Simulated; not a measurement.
Reactions of CH6BFOSi2 (`F[SiH2]B1CO[SiH2]1`).

Program: an electronic-structure code. Geometries: PBE0-D4/def2-TZVP. ΔE: electronic, gas phase. CCSD(T)/CBS is the MP2 limit (def2-TZVPP, def2-QZVPP) plus CCSD(T) − MP2 in def2-TZVPP, frozen cores. This one scheme is used for every species, atoms too. DFT in def2-TZVPP. B3LYP here is the variant with VWN-RPA as its local correlation; programs differ in this. Open shells (•) are unrestricted, without spin–orbit coupling. Spin–orbit coupling would lower the free atoms: a little for B, C, F, O, Si. For Ge outer-core shells are correlated without core-valence functions, so the limit isn't a true one: a few kJ/mol of doubt a bond, and 10 to 20 or more in all where bonds break to atoms. Scalar relativity is left out up to krypton. One conformer a species, not always the lowest.

```tsv
reaction	B3LYP-D4 (kJ/mol)	CCSD/CBS(def2) (kJ/mol)	CCSD(T)/CBS(def2) (kJ/mol)
`F[SiH2]B1CO[SiH2]1` + `N[SiH3]` → `F[SiH2]N[SiH3]` + `B1CO[SiH2]1`	-90	-95	-94
`F[SiH2]B1CO[SiH2]1` + `C=C(S)S` → `C=C(S)S[SiH2]F` + `B1CO[SiH2]1`	-73	-75	-77
`F[SiH2]B1CO[SiH2]1` → `B1CO[SiH2]1` + `F[SiH]`	187	189	192
`F[SiH2]B1CO[SiH2]1` + silanol → `F[SiH2]O[SiH3]` + `B1CO[SiH2]1`	-140	-146	-143
`F[SiH2]B1CO[SiH2]1` → B• + C• + F• + 6 H• + O• + 2 Si•	4316	4264	4325
`F[SiH2]B1CO[SiH2]1` + `[AlH2][SH]` → `F[SiH2][S][AlH2]` + `B1CO[SiH2]1`	-78	-83	-83
`F[SiH2]B1CO[SiH2]1` + `[OH][GeH3]` → `F[SiH2][O][GeH3]` + `B1CO[SiH2]1`	-140	-146	-143
`F[SiH2]B1CO[SiH2]1` + H–F → `F[SiH2]F` + `B1CO[SiH2]1`	-161	-165	-161
`F[SiH2]B1CO[SiH2]1` + HCl → `ClB1CO[SiH2]1` + `F[SiH3]`	-109	-107	-108
`F[SiH2]B1CO[SiH2]1` + H₂ → `B1CO[SiH2]1` + `F[SiH3]`	-27	-34	-29
```

Largest T1 diagnostic: 0.015, for `F[SiH]`.

Wall times of runs on species here (2 to 12 atoms): PBE0-D4/def2-TZVPP single point (19 runs), 0.05 to 5.5 s each on 2 to 4 threads; PBE0-D4/def2-TZVP vibrational analysis (17 runs), 0.15 s to 3.5 min each on 2 to 4 threads, plus one NVIDIA H100 GPU for one of the runs. They ran on various AMD EPYC, Arm Neoverse and Intel Xeon processors (where recorded). Some hosts and some GPUs were shared, so the times are rough. The program was a development build.
